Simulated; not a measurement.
Problem. The curium ion Cm90+, 6 electrons, occupied as [He] 2s2 2p2. Calculated with a radial shooting solver on a logarithmic mesh with Libxc functionals: Dirac Kohn-Sham, PBE, spin-unpolarised, spherical densities, point nucleus; open shells are shared between the two j in proportion to 2j + 1. Some entries of the table are withheld. Estimate them.

orbital      occ.  eigenvalue (hartree)  r(max) (bohr)  <1/r> (bohr^-1)
1s1/2           2             -5172.112       0.007473            133.7
2s1/2           2             -1288.124        0.04459              (1)
2p1/2    0.666667             -1270.592        0.03123              (2)
2p3/2     1.33333             -1082.472        0.04031              (3)

Solution. 
(1) 2s1/2 <1/r> (bohr^-1): 35.16
(2) 2p1/2 <1/r> (bohr^-1): 34.93
(3) 2p3/2 <1/r> (bohr^-1): 24.79

Time and hardware: the run behind this needed 0.04 s of wall time on one thread (processor not recorded).
